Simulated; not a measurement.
Species: Cl. Configuration: [Ne] 3s2 3p5.

Method: Dirac Kohn-Sham, PBE, spin-unpolarised, spherical densities, finite nucleus; open shells fill j = l - 1/2 first; Fermi nuclear charge, rms radius 3.3654 fm; computed with a radial shooting solver on a logarithmic mesh with Libxc functionals.

Energy parts (hartree):
total: -461.43580
kinetic: 463.84073
electron-nucleus: -1100.74615
Hartree: 203.54921
exchange-correlation: -28.07959

Orbitals (lengths in bohr, moments of r in powers of bohr):
orbital  occ.  eigenvalue (hartree)    <r^2>   <1/r>      <r^4>
1s1/2       2             -101.0970  0.01114   16.68  0.0003202
2s1/2       2              -9.28464   0.2344   3.313    0.09920
2p1/2       2              -7.08200   0.2049   3.223    0.08985
2p3/2       4              -7.01963   0.2071   3.199    0.09167
3s1/2       2              -0.76009    2.746  0.9016      12.90
3p1/2       2              -0.31866    4.074  0.7481      32.80
3p3/2       3              -0.31411    4.121  0.7434      33.59

The highest occupied level is 3p3/2 at -8.547 eV. The electron density at the nucleus is 3593 e/bohr^3. The density falls to 0.001 e/bohr^3 at r = 3.91 bohr. Summed over all electrons, <r^2> = 27.73 bohr^2, which gives a Langevin (diamagnetic) susceptibility term of -22 x 10^-6 cm^3/mol. For comparison, the ionisation energy in NIST's Atomic Spectra Database is 12.968 eV (measured). In exact Kohn-Sham theory the highest level is minus the ionisation energy, but local and semilocal functionals leave it too shallow, through self-interaction and a potential that decays too fast; potentials with the right tail come closer.

Beside tabulated values, note that spin-unpolarised runs miss the spin-polarisation part of the exchange energy of open shells.

Time and hardware: the run behind this took 0.06 s on one thread (processor not recorded).
